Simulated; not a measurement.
`C[CH2][Mg][NH2]` + `BO` → `BOCC` + `[NH2][MgH]`  (substitution at a C–Mg bond)

Program: an electronic-structure code. Geometries: PBE0-D4/def2-TZVP. ΔE: electronic, gas phase. CBS: MP2 limit from def2 TZ/QZ plus the TZ coupled-cluster correction, frozen cores. This one scheme is used for every species. DFT in def2-TZVPP. For Mg outer-core shells are correlated without core-valence functions, which leaves a few kJ/mol of doubt a bond. One conformer a species, not always the lowest.

```tsv
species	CAM-B3LYP energy (Eh)
`C[CH2][Mg][NH2]`	-335.24420
`BO`	-101.91004
`BOCC`	-180.50787
`[NH2][MgH]`	-256.63489
```

Q: Work out ΔE.

A: ΔE = (-180.50787) + (-256.63489) − (-335.24420) − (-101.91004) = 0.01148 Eh = +7.2 kcal/mol. CCSD(T)/CBS gives +11.0 kcal/mol.

Largest T1 diagnostic among the species: 0.014.

At CCSD(T), def2-SVP lies −4.2 kcal/mol from the extrapolated value and def2-TZVPP −1.5 kcal/mol. From BLYP to BHLYP (50 % exact exchange), in def2-TZVPP and without D4, ΔE moves by −1.8 kcal/mol. Leaving LDA and LC-ωPBE aside and taking each functional with its dispersion term where it has one, the values, not all of them listed here, spread over 5.7 kcal/mol, from B97M-V to PBE-QIDH. LDA lies −2.7 kcal/mol from PBE without D4.

Wall-clock times of runs on species here (5 to 11 atoms): PBE0-D4/def2-TZVPP single point (4 runs), 0.65 to 1.9 s each; PBE0-D4/def2-TZVP vibrational analysis (4 runs), 13 to 91 s each. They ran on 2 to 4 threads of Arm Neoverse V1 or Arm Neoverse V2 (where recorded). Some hosts were shared with other jobs. The program was a development build.
